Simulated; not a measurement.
Pulling on the N3–H4 bond in H3NSe (SMILES N[SeH]) (multiplicity 1 held, fragments rigid). Energies count from the point at 1.012 Å.
Geometry at that point (charge 0, multiplicity 1):
```csv
atom,x (Å),y (Å),z (Å)
Se,-0.0430,0.3156,0.2326
H,-1.2669,0.7729,-0.4779
N,0.3666,-1.2273,-0.7248
H,0.5479,-1.0107,-1.6964
H,-0.3858,-1.9010,-0.6611
```

```tsv
level	energy at R = 3.238 Å (kcal/mol)	cost
U-HF/cc-pVDZ	80.12	-
U-MP2/cc-pVDZ	105.36	-
R-SCS-MP2/cc-pVDZ	121.36	-
U-SCS-MP2/cc-pVDZ	105.37	-
R-CCSD/cc-pVDZ	117.86	-
U-CCSD/cc-pVDZ	101.17	-
R-CCSD(T)/cc-pVDZ	90.69	-
U-CCSD(T)/cc-pVDZ	101.23	-
R-CCSDT(Q)/cc-pVDZ	99.53	-
CASSCF(2,2)/cc-pVDZ	94.28	-
SC-NEVPT2 on CASSCF(2,2)/cc-pVDZ	104.19	×2
FIC-NEVPT4(SD) on CASSCF(2,2)/cc-pVDZ	102.28	×1
FIC-MRCISD on CASSCF(2,2)/cc-pVDZ	101.91	-
FIC-MRCISD+Q on CASSCF(2,2)/cc-pVDZ	101.62	×1
```

The rows run from 80.12 (U-HF/cc-pVDZ) to 121.36 kcal/mol (R-SCS-MP2/cc-pVDZ). In cc-pVDZ the value moves U-HF 80.12, U-MP2 105.36, U-CCSD 101.17, U-CCSD(T) 101.23, a shift of 21.11 from U-HF to U-CCSD(T). At this distance R-CCSD (117.86) ends too high and R-CCSD(T) (90.69) too low beside FIC-MRCISD+Q (101.62): this is a failure of coupled cluster on a closed-shell reference as the bond breaks, not the bond's true energy.

R- and RO- levels are restricted; in cc, def2 and unpolarised 6-31G sets they are followed outwards from rest. Unrestricted levels (U-) break spin symmetry where that is lower. Active spaces are followed from a long bond inwards. Curves can end on different states.

Frozen-core correlation. Filled d and f shells under p-block atoms count as core.

Doubts at one or more of the structures used: a spin-contaminated determinant (U-HF/cc-pVDZ, U-MP2/cc-pVDZ, U-SCS-MP2/cc-pVDZ, U-CCSD/cc-pVDZ, U-CCSD(T)/cc-pVDZ); a restricted determinant that unrestricted orbitals would lower (R-SCS-MP2/cc-pVDZ, R-CCSD/cc-pVDZ, R-CCSD(T)/cc-pVDZ, R-CCSDT(Q)/cc-pVDZ); other coupled-cluster roots lie near (R-CCSD/cc-pVDZ, R-CCSD(T)/cc-pVDZ, R-CCSDT(Q)/cc-pVDZ); T1 above 0.05 (R-CCSD/cc-pVDZ, R-CCSD(T)/cc-pVDZ, R-CCSDT(Q)/cc-pVDZ).

Programs: an electronic-structure code. Values without a source in brackets are computed.

Costs are rough ratios of core time to FIC-NEVPT4(SD) on CASSCF(2,2)/cc-pVDZ (about 1.9 s over the structures, on one shared machine); a dash marks a level with no comparable run of its own.
